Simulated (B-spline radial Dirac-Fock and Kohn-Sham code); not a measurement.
**How the binding energies of Hs¹⁰¹⁺ add up**

System: hassium as Hs¹⁰¹⁺, configuration 1s2 2s2 2p3 (predicted ground configuration); nuclear rms radius 5.9666 fm (A = 269).

Level of theory: Dirac-Fock energy differences between relaxed states, corrected for Breit and QED terms; a radial atomic solver. Correlation energy is missing from these numbers. Energies are counted from the vacuum level.

All terms are in eV, carry their sign (relaxation lowers the binding energy) and add up to the binding energy; ⟨r⟩ is the mean radius of the orbital in the initial state.

| subshell | −ε (Koopmans) | relaxation | Breit | QED | binding energy | ⟨r⟩ (bohr) |
| --- | --- | --- | --- | --- | --- | --- |
| K (1s) | 188653.5 | -22.32 | -729.83 | -466.20 | 187435.1 | 0.010 |
| L1 (2s) | 47587.1 | -2.32 | -93.98 | -91.42 | 47399.4 | 0.042 |
| L2,3 (2p) | 40788.0 | -2.34 | -88.02 | -16.79 | 40680.9 | 0.045 |

For the deepest level, K (1s), the Breit terms make up -0.389 % of the binding energy, QED -0.249 % and orbital relaxation -0.012 %.

Going to the tabulated ground configuration of the next ion removes an electron from L2,3 (2p), computed at 40680.9 eV. NIST lists 37500 ± 500 eV as the ionisation energy of this species (theoretical), -3180.88 eV from the computed value. Where a p, d or f shell is open in either ion the computed value averages over both j values and all terms, while the table refers to the lowest levels; that difference holds spin-orbit splitting (largest in heavy or highly charged ions), term energies where several electrons share open shells, and correlation, and it can reach 10 % or more.
